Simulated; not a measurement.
The numbers below are computed, except where a source is named.
Po VI, 79 electrons, occupied as [Kr] 4d10 4f14 5s2 5p5 5d10 6s2 (not the ground configuration). Code: a radial shooting solver on a logarithmic mesh with Libxc functionals. Model: scalar-relativistic Kohn-Sham, LDA (Slater exchange, Perdew-Wang correlation), spin-polarised, spherical densities, finite nucleus; open shells are filled with parallel spins first (spin-orbit coupling, left out, can overturn this in heavy ions); Fermi nuclear charge, rms radius 5.5628 fm.

Normalised radial functions P(r) = r R(r), r in bohr:

```
   r/bohr * 5p up, o 5d down, + 6s down (the largest magnitude, 1.18, reaches the edge; | marks zero, & curves that meet)
 0.000918                             &+
 0.001234                             &+
 0.001646                             &+
 0.002196                             & +
 0.002952                             & +
 0.003937                             o*+
 0.005251                             o*+
  0.00706                             o &
 0.009416                             o +*
  0.01256                             o+  *
  0.01688                             +o   *
  0.02252                            +|o     *
  0.03004                          +  | o     *
  0.04038                         +   |  o   *
  0.05386                          +  |   * o
  0.07184                           * +       o
  0.09658                     *       |   +    o
   0.1288                  *          |    + o
   0.1718                        *    |o+
    0.231                     o  +    |       *
   0.3081                o     +      |               *
   0.4109                     o      +|       *
   0.5481                 *           |    o   +
   0.7369  *                          |         +        o
   0.9828   *                       + |                        o
    1.311             +*              |                   o
    1.762         +              *    |          o
    2.351               +            *|   o
    3.135                        +    *o
    4.215                            +&
    5.622                             &
```

5p up: eigenvalue -167.76 eV, 3 radial nodes at r = 0.0672, 0.193, 0.467 bohr, <r> = 0.910 bohr, 90 % of the charge inside 1.30 bohr. 5d down: eigenvalue -91.941 eV, 2 radial nodes at r = 0.177, 0.499 bohr, <r> = 1.13 bohr, 90 % of the charge inside 1.66 bohr. 6s down: eigenvalue -68.312 eV, 5 radial nodes at r = 0.0180, 0.0727, 0.187, 0.418, 0.944 bohr, <r> = 1.80 bohr, 90 % of the charge inside 2.54 bohr.

The run behind this needed 0.35 s (wall time) on one thread (processor not recorded).
